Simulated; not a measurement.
The gradient vanishes at this geometry of BiH3.

```xyz
4

Bi     0.0000     0.0000     0.0000
H      1.7190     0.0000     0.0000
H     -0.8595     1.4888     0.0000
H     -0.8595    -1.4888     0.0000
```
Charge 0, spin multiplicity 1.

Q: Is this stationary point a minimum or a saddle point for PBE/def2-TZVP with def2 ECPs, restricted as run? Give the evidence from the Hessian.

A: First-order saddle, 1591i cm⁻¹. Modes (cm⁻¹): 1591i, 590, 590, 1924, 2017, 2017. The lowest imaginary mode moves mainly H2, H3, H4. Stepping along it and relaxing lowers the energy by 253.1 kJ/mol: the bonds are kept, in a shape that is pyramidal, angles summing to 270° (that point against this one: Bi–H 1.81 against 1.72 Å; sorted bond angles differing by up to 30°), and the point group is then C3v (minimum). Spin–orbit coupling is left out, which matters for heavy atoms.
